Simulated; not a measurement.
Ideal-gas functions of CH2AlNO (`N#[C][AlH][OH]`) at 500 K and 1 bar, from a frequency run at PBE0-D4/def2-TZVP.

Molar mass 71.01 g/mol, point group Cs (symmetry number 1), electronic degeneracy 1, moments of inertia 22.416, 160.886, 183.302 u Å². Harmonic wavenumbers (cm⁻¹, unscaled): 140, 207, 316, 379, 497, 542, 576, 681, 898, 1996, 2319, 3969.

Use S(trans) = R[1.5 ln M + 2.5 ln T − 1.1517]; rotational temperatures θ = 24.2544 K / I; S(rot) = R[ln(√π/σ · √(T³/θAθBθC)) + 1.5]; for each mode x = 1.438777 ν̃/T, S = R[x/(eˣ − 1) − ln(1 − e⁻ˣ)] and H = RT x/(eˣ − 1); 1 cm⁻¹ = 0.0119627 kJ/mol; R = 8.31446 J/(mol·K).

Task: By hand: the entropy, in J/(mol·K).

Result: Translation 172.8. Rotation: θ = 1.082, 0.1508, 0.1323 K, giving 110.7. Vibration, mode by mode: 15.93, 12.74, 9.39, 7.99, 6.01, 5.41, 5.00, 3.94, 2.41, 0.18, 0.08, 0.00, in all 69.1. Electronic 0.0. Sum 352.6 J/(mol·K).

Task: By hand: H − E and G − E in kJ/mol, counted from the electronic energy.

Result: Zero-point energy ½ × 12520 × 0.0119627 = 74.9; thermal vibration 18.8; translation, rotation and pV give 4 RT = 16.6. H − E = 110.3 kJ/mol, and G − E = 110.3 − 500 × 352.6/1000 = -66.0 kJ/mol.

Vibration gives 20 % of the entropy, 15.9 J/(mol·K) of it from the mode under 150 cm⁻¹: soft modes count most, and the harmonic formula is weakest for them. The sum counts one conformer and one mirror image; others add a mixing term.

Wall times of runs on this molecule (6 atoms): PBE0-D4/def2-TZVP relaxation, 34 s; PBE0-D4/def2-TZVP vibrational analysis, 2.2 min. They ran on 2 threads of Intel Xeon at 2.5 GHz. The hosts were shared, and the program was a development build.
